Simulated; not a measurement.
Zero-point energy: B3LYP/6-31G* against CCSD(T) for 15 period-4 main-group species (kcal/mol; each level at its own relaxed geometries; where no basis is named, def2-TZVP; correlated levels with the program's default frozen cores; DFT functionals carry a dispersion term only where D3 is named; B3LYP without a tag has the VWN-RPA local term).

```json
[
 {"species": "AsH5, singlet", "quantity": "harmonic zero-point energy", "B3LYP/6-31G*": "23.50", "CCSD(T)": "24.15", "B3LYP/6-31G* − CCSD(T)": "-0.65"},
 {"species": "GeH4, singlet", "quantity": "harmonic zero-point energy", "B3LYP/6-31G*": "18.33", "CCSD(T)": "18.78", "B3LYP/6-31G* − CCSD(T)": "-0.45"},
 {"species": "[GeH3]+, singlet", "quantity": "harmonic zero-point energy", "B3LYP/6-31G*": "12.97", "CCSD(T)": "13.33", "B3LYP/6-31G* − CCSD(T)": "-0.35"},
 {"species": "GaH3, singlet", "quantity": "harmonic zero-point energy", "B3LYP/6-31G*": "11.47", "CCSD(T)": "11.81", "B3LYP/6-31G* − CCSD(T)": "-0.35"},
 {"species": "[GeOH]+ (H on O), singlet", "quantity": "harmonic zero-point energy", "B3LYP/6-31G*": "6.90", "CCSD(T)": "7.24", "B3LYP/6-31G* − CCSD(T)": "-0.34"},
 {"species": "[GaH2]+, singlet", "quantity": "harmonic zero-point energy", "B3LYP/6-31G*": "7.73", "CCSD(T)": "8.02", "B3LYP/6-31G* − CCSD(T)": "-0.29"},
 {"species": "[GaHCl]+, singlet", "quantity": "harmonic zero-point energy", "B3LYP/6-31G*": "4.88", "CCSD(T)": "5.15", "B3LYP/6-31G* − CCSD(T)": "-0.27"},
 {"species": "[AsH4]+, singlet", "quantity": "harmonic zero-point energy", "B3LYP/6-31G*": "20.25", "CCSD(T)": "20.51", "B3LYP/6-31G* − CCSD(T)": "-0.26"},
 {"species": "GeH2, singlet", "quantity": "harmonic zero-point energy", "B3LYP/6-31G*": "6.73", "CCSD(T)": "6.98", "B3LYP/6-31G* − CCSD(T)": "-0.26"},
 {"species": "AsH3, singlet", "quantity": "harmonic zero-point energy", "B3LYP/6-31G*": "13.70", "CCSD(T)": "13.93", "B3LYP/6-31G* − CCSD(T)": "-0.23"},
 {"species": "GeHF, singlet", "quantity": "harmonic zero-point energy", "B3LYP/6-31G*": "4.64", "CCSD(T)": "4.84", "B3LYP/6-31G* − CCSD(T)": "-0.20"},
 {"species": "[GaHF]+, singlet", "quantity": "harmonic zero-point energy", "B3LYP/6-31G*": "5.45", "CCSD(T)": "5.62", "B3LYP/6-31G* − CCSD(T)": "-0.17"},
 {"species": "hydrogen selenide, singlet", "quantity": "harmonic zero-point energy", "B3LYP/6-31G*": "8.46", "CCSD(T)": "8.59", "B3LYP/6-31G* − CCSD(T)": "-0.12"},
 {"species": "GeF2, singlet", "quantity": "harmonic zero-point energy", "B3LYP/6-31G*": "2.33", "CCSD(T)": "2.37", "B3LYP/6-31G* − CCSD(T)": "-0.05"},
 {"species": "[SeH3]+, singlet", "quantity": "harmonic zero-point energy", "B3LYP/6-31G*": "14.87", "CCSD(T)": "14.83", "B3LYP/6-31G* − CCSD(T)": "+0.04"}
]
```

Over these rows B3LYP/6-31G* lies above CCSD(T) in 1 and below it in 14. Mean signed difference -0.26 kcal/mol (median -0.26), mean absolute 0.27 kcal/mol. Range: -0.65 (AsH5, singlet) to +0.04 ([SeH3]+, singlet); the mean absolute value is 2.4 % of the mean CCSD(T) value.

CCSD(T) is a level with limits of its own, so these are differences from it and not errors. Atoms up to krypton are treated without relativity. How the rows were picked: each rests on the lowest structure that CCSD(T) found for a species, here main-group singlets alone, and only if it has the bonds drawn (isomer and cluster sets apart). 15 such values of this class stand on points that pass the checks (modes over 15 cm⁻¹, clear bonding, no singlet with degenerate open orbitals and, where defined, T1 under 0.022 for singlets or 0.03 for open shells and <S²> within 0.1 of the pure value); d metals and atoms beyond krypton are not taken. For 15 of them B3LYP/6-31G* reaches like points (same bonds, angles within 12°, torsions within 30°, angle sums at three-coordinate atoms within 8°) that pass too. All of them are shown. Differences are taken before rounding.

GeHF, singlet, GeH2, singlet: The log notes that the restricted HF determinant, a minimum among restricted ones, is lowered by spin polarisation, as is common in HF with low-lying triplets, stretched bonds or diradicals.
